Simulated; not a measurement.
A geometry optimisation was started from the structure below. Ru(O)4 (intended: SMILES [O]=[Ru](=[O])(=[O])=[O]), every atom displaced at random, sigma 0.10 A.

```xyz
5

Ru     0.0025    -0.1282     0.0493
O      1.0119     0.6974    -0.9457
O      0.8745    -0.7177     1.1501
O     -0.9105    -1.0521    -0.9102
O     -0.9784     1.2005     0.6564
```
Charge 0, spin multiplicity 1.

Level of theory: PBE0/def2-TZVP with def2 ECPs, restricted.

After 4 energy evaluations the energy has fallen by 31.0 kcal/mol and the intended bonds are there. The end point (Td): minimum.

Final geometry:
```xyz
5

Ru     0.0000     0.0000     0.0000
O      1.0800     0.7368    -1.0281
O      0.8318    -0.7932     1.2022
O     -0.9192    -1.0932    -0.8523
O     -0.9926     1.1494     0.6781
```

Bonds are judged by distance (1.2 times the sum of covalent radii, 1.32 for bridging hydrogen, 1.5 where pieces are held stiffly; atoms across a flat four-ring of two O, N, S or halogen bridges, and doubly bridged s-block atoms, are not joined).

The first relaxation and Hessian took roughly 2.7 core-minutes.
